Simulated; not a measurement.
Reaction (ligand exchange at the Se–Zn bond): `[CH3][Zn][Se]C` + `[AsH3]` → `C[Se][AsH2]` + `[CH3][ZnH]`

Program: an electronic-structure code. Geometries: PBE0-D4/def2-TZVP. ΔE: electronic, gas phase. CCSD(T)/CBS adds triple-zeta CCSD(T) − MP2 to the extrapolated MP2 energy (def2 sets, frozen cores). Functionals use def2-TZVPP. B3LYP here is the variant with VWN-RPA as its local correlation; programs differ in this. For As, Se outer-core shells are correlated without core-valence functions, which leaves a few kJ/mol of doubt a bond. Scalar relativity is left out up to krypton. Each species was taken in one conformer, which may not be the lowest.

```
           level  ΔE (kJ/mol)  difference from CCSD(T)/CBS
       r2SCAN-D4         69.7                         -8.2
        PBE-QIDH         73.4                         -4.5
             PBE         65.4                        -12.5
          revPBE         65.3                        -12.6
           B3LYP         69.7                         -8.2
           BHLYP         75.1                         -2.8
   CCSD/def2-SVP         86.5                          8.6
CCSD(T)/def2-SVP         84.6                          6.7
  MP2/def2-TZVPP         70.7                         -7.2
  CCSD/CBS(def2)         79.9                          2.0
     CCSD(T)/CBS         77.9                            0
```

Largest T1 diagnostic among the species: 0.014.

The D4 term adds −4.3 kJ/mol with B3LYP and −2.0 kJ/mol with PBE0; it sums over pairs of atoms, weighted by their polarisabilities, and B3LYP, whose exchange is more repulsive, gets the larger term. From BLYP to BHLYP (50 % exact exchange), in def2-TZVPP and without D4, ΔE moves by +9.2 kJ/mol.

CCSD(T)/CBS has its own doubt, a few kJ/mol and more with outer-core shells, so smaller differences from it don't rank the levels.

Wall-clock times of runs on species here (4 to 10 atoms): PBE0-D4/def2-TZVPP single point (4 runs), 0.35 to 2.5 s each; r2SCAN-D4/def2-TZVPP single point (4 runs), 0.65 to 2.9 s each; CCSD(T)/def2-SVP single point (2 runs), 0.25 to 5 s each; PBE0-D4/def2-TZVP relaxation (4 runs), 1.4 to 36 s each; CCSD(T)/def2-TZVPP single point (2 runs), 0.95 to 55 s each; PBE0-D4/def2-TZVP vibrational analysis (4 runs), 4.7 s to 2 min each. They ran on 2 to 4 threads of various Arm Neoverse and Intel Xeon processors (where recorded). Some hosts were shared, and the program was a development build.
